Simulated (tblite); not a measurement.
Record of a relaxation.

Compound: C6H7BF2.
Atom-mapped SMILES: `[CH2:1]=[CH:2][C:3](=[CH2:4])[C:5](=[CH2:6])[B:7]([F:8])[F:9]` (hydrogens: H10, H11 on C1; H12 on C2; H13, H14 on C4; H15, H16 on C6)

Computed with GFN2-xTB (tblite), gas phase: L-BFGS steps from a force-field or distance-geometry start until the largest atomic force falls under 0.01 eV/Å. 12 of its 110 geometries are shown.

Step 0: E = -736.5722 eV, largest atomic force 3.546 eV/Å
```
atom  x, y, z in Å  |  force x, y, z in eV/Å
C1      2.102   -1.401    0.341    1.632  -2.051   0.095
C2      1.711   -0.161    0.348    1.442   1.364   0.347
C3      0.432    0.438    0.248   -0.227   3.190   0.085
C4      0.441    1.821    0.302    0.248  -1.739  -0.028
C5     -0.883   -0.123    0.084   -0.245   2.089  -0.294
C6     -1.267   -1.364   -0.026   -1.971  -1.795  -0.260
B7     -2.076    0.939   -0.009   -2.962  -0.683   1.368
F8     -2.470    1.706    1.173    0.553  -1.556  -3.138
F9     -3.125    0.571   -0.925    2.120   1.549   2.124
H10     3.186   -1.584    0.457   -0.735  -0.099  -0.107
H11     1.523   -2.297    0.236   -0.282   0.089  -0.031
H12     2.558    0.568    0.486   -1.032  -0.472  -0.184
H13    -0.490    2.361    0.245    0.350   0.250  -0.066
H14     1.385    2.327    0.434   -0.310   0.251  -0.036
H15    -0.678   -2.243    0.002    0.539  -0.333   0.143
H16    -2.355   -1.550   -0.139    0.880  -0.055  -0.016
```

Step 10: E = -737.6287 eV, largest atomic force 0.248 eV/Å
```
atom  x, y, z in Å  |  force x, y, z in eV/Å
C1      2.123   -1.438    0.344   -0.101   0.009  -0.019
C2      1.736   -0.169    0.360   -0.132   0.073   0.034
C3      0.429    0.495    0.253   -0.134   0.083   0.052
C4      0.467    1.842    0.302   -0.037  -0.072  -0.012
C5     -0.914   -0.118    0.090   -0.010   0.049  -0.054
C6     -1.251   -1.412   -0.032    0.067   0.188   0.058
B7     -2.192    0.833    0.082    0.144  -0.079   0.016
F8     -2.515    1.688    1.036    0.031  -0.049  -0.038
F9     -3.127    0.725   -0.846    0.080  -0.011   0.075
H10     3.170   -1.680    0.447   -0.063   0.012  -0.012
H11     1.470   -2.281    0.231   -0.116  -0.016  -0.005
H12     2.520    0.573    0.479    0.033  -0.053   0.000
H13    -0.415    2.452    0.221   -0.056  -0.032  -0.027
H14     1.378    2.401    0.435    0.063  -0.125  -0.031
H15    -0.586   -2.258    0.017    0.038   0.179  -0.029
H16    -2.302   -1.641   -0.163    0.194  -0.155  -0.006
```

Step 20: E = -737.6803 eV, largest atomic force 0.051 eV/Å
```
atom  x, y, z in Å  |  force x, y, z in eV/Å
C1      2.047   -1.446    0.343    0.006   0.003   0.000
C2      1.696   -0.167    0.378   -0.001  -0.008  -0.008
C3      0.405    0.518    0.270    0.014   0.015   0.008
C4      0.464    1.862    0.294    0.003  -0.003  -0.020
C5     -0.924   -0.102    0.100    0.030   0.010  -0.005
C6     -1.187   -1.409   -0.033    0.002   0.017   0.000
B7     -2.197    0.830    0.098   -0.009   0.000   0.000
F8     -2.507    1.690    1.049    0.002  -0.003   0.002
F9     -3.128    0.732   -0.833   -0.014  -0.024   0.023
H10     3.090   -1.708    0.427   -0.024  -0.030   0.007
H11     1.376   -2.275    0.229    0.022  -0.001   0.017
H12     2.508    0.546    0.489   -0.032  -0.030   0.021
H13    -0.405    2.486    0.193    0.006   0.001   0.004
H14     1.403    2.376    0.416   -0.027   0.028  -0.015
H15    -0.445   -2.182    0.014   -0.024   0.008  -0.040
H16    -2.203   -1.744   -0.178    0.047   0.017   0.008
```

Step 30: E = -737.6847 eV, largest atomic force 0.090 eV/Å
```
atom  x, y, z in Å  |  force x, y, z in eV/Å
C1      2.036   -1.456    0.352    0.010   0.027   0.013
C2      1.695   -0.172    0.386    0.014  -0.018  -0.019
C3      0.412    0.530    0.264    0.051  -0.034   0.020
C4      0.468    1.874    0.282    0.006  -0.033  -0.023
C5     -0.916   -0.090    0.095    0.024  -0.001   0.022
C6     -1.174   -1.396   -0.050    0.002   0.011  -0.021
B7     -2.199    0.826    0.111   -0.038  -0.002   0.022
F8     -2.507    1.694    1.055    0.016   0.018   0.015
F9     -3.148    0.694   -0.796   -0.021  -0.015   0.005
H10     3.077   -1.729    0.443   -0.047   0.021   0.023
H11     1.367   -2.289    0.240    0.027   0.086   0.007
H12     2.513    0.532    0.512   -0.044  -0.030  -0.011
H13    -0.412    2.486    0.184    0.044   0.006  -0.015
H14     1.401    2.404    0.392   -0.030  -0.032   0.004
H15    -0.431   -2.168   -0.037    0.003  -0.003  -0.018
H16    -2.189   -1.733   -0.179   -0.016  -0.001  -0.024
```

Step 40: E = -737.7329 eV, largest atomic force 0.558 eV/Å
```
atom  x, y, z in Å  |  force x, y, z in eV/Å
C1      1.958   -1.467    0.512   -0.203   0.281   0.228
C2      1.683   -0.163    0.473    0.058  -0.031  -0.001
C3      0.421    0.566    0.235    0.341  -0.160   0.072
C4      0.525    1.897    0.117    0.004  -0.030   0.084
C5     -0.910   -0.066    0.117    0.233   0.002  -0.051
C6     -1.091   -1.320   -0.314   -0.043  -0.018  -0.238
B7     -2.240    0.722    0.376    0.169   0.166  -0.011
F8     -2.408    1.799    1.118    0.044  -0.054   0.016
F9     -3.345    0.318   -0.222   -0.179   0.024   0.086
H10     2.963   -1.813    0.762   -0.495   0.076  -0.246
H11     1.177   -2.202    0.366    0.513  -0.023   0.210
H12     2.511    0.530    0.629   -0.130  -0.172  -0.004
H13    -0.343    2.510   -0.061    0.177   0.080   0.011
H14     1.494    2.377    0.206   -0.326   0.046  -0.098
H15    -0.316   -1.982   -0.637    0.106  -0.010  -0.059
H16    -2.087   -1.696   -0.421   -0.269  -0.177   0.002
```

Step 50: E = -737.9188 eV, largest atomic force 0.183 eV/Å
```
atom  x, y, z in Å  |  force x, y, z in eV/Å
C1      1.788   -1.452    0.756    0.020   0.052  -0.043
C2      1.621   -0.144    0.587    0.019  -0.037  -0.046
C3      0.422    0.588    0.185    0.022   0.054   0.017
C4      0.553    1.897   -0.057    0.012   0.006  -0.016
C5     -0.886   -0.095    0.060   -0.011   0.060  -0.173
C6     -1.029   -1.200   -0.685    0.029  -0.124   0.073
B7     -2.180    0.567    0.627    0.009  -0.015   0.085
F8     -2.223    1.786    1.121   -0.012   0.097   0.101
F9     -3.365   -0.020    0.584    0.089  -0.036  -0.007
H10     2.760   -1.831    1.034   -0.130  -0.067   0.038
H11     1.004   -2.181    0.611    0.064   0.126   0.066
H12     2.464    0.518    0.762   -0.016  -0.145  -0.044
H13    -0.258    2.544   -0.332   -0.122  -0.078  -0.065
H14     1.524    2.360   -0.011    0.007   0.073   0.075
H15    -0.220   -1.629   -1.255   -0.015  -0.007   0.069
H16    -1.983   -1.701   -0.731    0.036   0.041  -0.132
```

Step 59: E = -737.9681 eV, largest atomic force 0.171 eV/Å
```
atom  x, y, z in Å  |  force x, y, z in eV/Å
C1      1.701   -1.440    0.845    0.032  -0.050   0.010
C2      1.609   -0.142    0.586    0.004  -0.004   0.038
C3      0.440    0.595    0.122   -0.056   0.087   0.136
C4      0.546    1.902   -0.126    0.000  -0.009  -0.059
C5     -0.875   -0.082   -0.023    0.011  -0.050  -0.056
C6     -1.002   -1.155   -0.812    0.013   0.039  -0.026
B7     -2.111    0.525    0.719   -0.013  -0.049  -0.016
F8     -2.150    1.747    1.217    0.040  -0.055   0.016
F9     -3.239   -0.144    0.891    0.055  -0.006  -0.053
H10     2.635   -1.863    1.171   -0.006  -0.035   0.048
H11     0.881   -2.130    0.742   -0.052   0.059  -0.020
H12     2.478    0.485    0.744    0.005  -0.033  -0.081
H13    -0.289    2.477   -0.480   -0.054   0.082   0.013
H14     1.481    2.423   -0.010    0.015   0.011  -0.026
H15    -0.166   -1.535   -1.378   -0.016  -0.030   0.011
H16    -1.947   -1.655   -0.953    0.020   0.044   0.065
```

Step 69: E = -737.9851 eV, largest atomic force 0.107 eV/Å
```
atom  x, y, z in Å  |  force x, y, z in eV/Å
C1      1.647   -1.430    0.870   -0.005  -0.010  -0.003
C2      1.613   -0.133    0.588    0.011  -0.021  -0.086
C3      0.451    0.620    0.128    0.006   0.049   0.027
C4      0.543    1.926   -0.135    0.022  -0.010  -0.052
C5     -0.853   -0.075   -0.032    0.053  -0.023  -0.015
C6     -0.965   -1.145   -0.826   -0.030  -0.016  -0.074
B7     -2.094    0.487    0.723    0.059   0.032   0.006
F8     -2.113    1.681    1.283   -0.083  -0.002   0.068
F9     -3.217   -0.194    0.862   -0.009   0.026  -0.024
H10     2.551   -1.909    1.203    0.017   0.010   0.008
H11     0.781   -2.062    0.774   -0.030  -0.007   0.069
H12     2.518    0.454    0.690   -0.031   0.039   0.014
H13    -0.302    2.495   -0.483    0.006  -0.009   0.036
H14     1.473    2.460   -0.038    0.007  -0.022   0.019
H15    -0.129   -1.530   -1.385    0.011  -0.002  -0.028
H16    -1.913   -1.635   -0.968   -0.004  -0.034   0.033
```

Step 79: E = -737.9968 eV, largest atomic force 0.098 eV/Å
```
atom  x, y, z in Å  |  force x, y, z in eV/Å
C1      1.619   -1.412    0.905   -0.026   0.035  -0.005
C2      1.624   -0.131    0.557    0.011  -0.037  -0.064
C3      0.465    0.629    0.099   -0.013   0.041   0.060
C4      0.556    1.939   -0.144    0.002  -0.009  -0.011
C5     -0.838   -0.064   -0.056    0.040  -0.089   0.013
C6     -0.959   -1.135   -0.850   -0.017  -0.011  -0.002
B7     -2.077    0.462    0.728    0.014   0.039  -0.016
F8     -2.110    1.603    1.389    0.009  -0.011   0.023
F9     -3.206   -0.218    0.783   -0.065  -0.008   0.002
H10     2.512   -1.915    1.236    0.002   0.030   0.020
H11     0.718   -2.001    0.873    0.019  -0.046   0.021
H12     2.541    0.441    0.622   -0.015  -0.005  -0.031
H13    -0.301    2.513   -0.451    0.042   0.012  -0.022
H14     1.491    2.464   -0.052   -0.010   0.021   0.018
H15    -0.137   -1.524   -1.429    0.021   0.034   0.015
H16    -1.904   -1.641   -0.953   -0.014   0.004  -0.022
```

Step 89: E = -738.0040 eV, largest atomic force 0.036 eV/Å
```
atom  x, y, z in Å  |  force x, y, z in eV/Å
C1      1.605   -1.399    0.934    0.001   0.017   0.014
C2      1.619   -0.138    0.519    0.011  -0.023   0.021
C3      0.460    0.635    0.085    0.000  -0.018   0.011
C4      0.564    1.945   -0.146   -0.008  -0.015   0.004
C5     -0.842   -0.063   -0.062    0.000  -0.020  -0.015
C6     -0.957   -1.132   -0.860    0.001  -0.001   0.003
B7     -2.082    0.446    0.730    0.002   0.019  -0.012
F8     -2.094    1.532    1.478    0.012   0.015   0.020
F9     -3.235   -0.199    0.710   -0.036   0.001   0.005
H10     2.503   -1.888    1.271    0.006   0.000  -0.028
H11     0.702   -1.986    0.966    0.009   0.022   0.012
H12     2.550    0.415    0.520   -0.002   0.000   0.001
H13    -0.281    2.538   -0.452   -0.004  -0.004   0.012
H14     1.503    2.460   -0.035   -0.009   0.003  -0.021
H15    -0.128   -1.507   -1.438    0.016  -0.004  -0.003
H16    -1.897   -1.649   -0.963    0.001   0.010  -0.023
```

Step 99: E = -738.0072 eV, largest atomic force 0.022 eV/Å
```
atom  x, y, z in Å  |  force x, y, z in eV/Å
C1      1.620   -1.395    0.943    0.002  -0.002   0.008
C2      1.623   -0.141    0.506    0.011  -0.011  -0.002
C3      0.454    0.628    0.097    0.004  -0.012  -0.006
C4      0.555    1.940   -0.133   -0.010  -0.006   0.003
C5     -0.848   -0.066   -0.061    0.000  -0.008   0.011
C6     -0.955   -1.140   -0.853    0.005  -0.005   0.010
B7     -2.095    0.459    0.713   -0.004   0.003  -0.004
F8     -2.081    1.499    1.523    0.004   0.014   0.002
F9     -3.275   -0.133    0.629    0.003   0.010  -0.005
H10     2.530   -1.885    1.242   -0.003   0.001   0.004
H11     0.715   -1.972    1.026   -0.005  -0.001  -0.004
H12     2.556    0.406    0.465    0.009   0.003  -0.005
H13    -0.294    2.534   -0.422   -0.011  -0.003   0.001
H14     1.497    2.454   -0.038   -0.014   0.002   0.002
H15    -0.111   -1.535   -1.396   -0.006   0.014  -0.016
H16    -1.899   -1.643   -0.984    0.014   0.001   0.001
```

Step 109: E = -738.0080 eV, largest atomic force 0.008 eV/Å
```
atom  x, y, z in Å  |  force x, y, z in eV/Å
C1      1.628   -1.397    0.945   -0.003   0.001  -0.004
C2      1.630   -0.145    0.502    0.002  -0.006  -0.002
C3      0.456    0.622    0.102    0.001   0.000   0.001
C4      0.546    1.934   -0.127   -0.003   0.000   0.004
C5     -0.847   -0.073   -0.051   -0.002   0.004  -0.003
C6     -0.954   -1.142   -0.850    0.001   0.000   0.000
B7     -2.095    0.465    0.711   -0.005   0.003  -0.001
F8     -2.077    1.504    1.523    0.007  -0.002  -0.004
F9     -3.284   -0.104    0.605    0.004   0.001   0.002
H10     2.539   -1.889    1.240   -0.001   0.004   0.001
H11     0.722   -1.972    1.035    0.000   0.000   0.002
H12     2.562    0.403    0.450    0.001  -0.001   0.001
H13    -0.311    2.520   -0.409   -0.002   0.002   0.001
H14     1.483    2.458   -0.039   -0.003  -0.001   0.002
H15    -0.110   -1.529   -1.399   -0.002  -0.005  -0.002
H16    -1.897   -1.645   -0.984    0.003  -0.002   0.002
```

Task: Summarise the path.

Result: The energy falls by 1.4358 eV from step 0 to step 109; nine tenths of that is first reached at step 46. It falls at every step. The largest force goes from 3.546 to 0.008 eV/Å. Among the bonds B7–F8 changes most, from 1.463 to 1.319 Å; the atoms move by 0.886 Å rms after alignment.

Task: Follow the three bonds and two angles with the largest change from start to end.

Result: 
```tsv
step	E above end (eV)	largest force (eV/Å)	B7–F8 (Å)	B7–F9 (Å)	C3=C4 (Å)	C2–C3–C5 (°)	C3–C5–C6 (°)
0	1.4358	3.546	1.463	1.440	1.384	132.0	130.5
5	0.4380	0.437	1.316	1.320	1.348	130.1	130.5
9	0.3870	0.304	1.321	1.321	1.345	128.6	130.4
14	0.3450	0.281	1.319	1.319	1.345	128.2	127.2
19	0.3281	0.074	1.320	1.320	1.345	127.2	126.8
24	0.3261	0.049	1.319	1.320	1.344	126.9	126.5
28	0.3244	0.045	1.319	1.320	1.345	126.5	126.6
33	0.3202	0.117	1.319	1.321	1.344	126.6	126.5
38	0.3012	0.268	1.320	1.327	1.343	126.4	124.9
43	0.1907	0.305	1.318	1.331	1.339	123.2	122.5
47	0.1097	0.210	1.315	1.325	1.336	121.5	121.3
52	0.0761	0.189	1.320	1.325	1.337	120.9	121.1
57	0.0464	0.141	1.319	1.322	1.335	119.9	120.4
62	0.0336	0.073	1.320	1.321	1.336	120.6	120.8
66	0.0277	0.088	1.319	1.321	1.335	119.5	120.6
71	0.0197	0.089	1.318	1.321	1.336	119.2	121.3
76	0.0141	0.056	1.319	1.322	1.334	118.9	121.0
81	0.0084	0.098	1.318	1.319	1.335	118.9	121.1
85	0.0053	0.055	1.318	1.322	1.335	118.6	120.8
90	0.0037	0.041	1.318	1.321	1.335	118.5	120.7
95	0.0016	0.043	1.319	1.322	1.335	118.9	120.4
100	0.0008	0.023	1.318	1.322	1.335	119.1	120.5
104	0.0002	0.035	1.319	1.321	1.335	119.3	120.3
109	0.0000	0.008	1.319	1.322	1.335	119.2	120.4
```

The cost below is that of the whole relaxation. The run took 1.2 s of wall time on one thread of an Arm Neoverse N1, shared host with 64 logical CPUs at a one-minute load of 60.
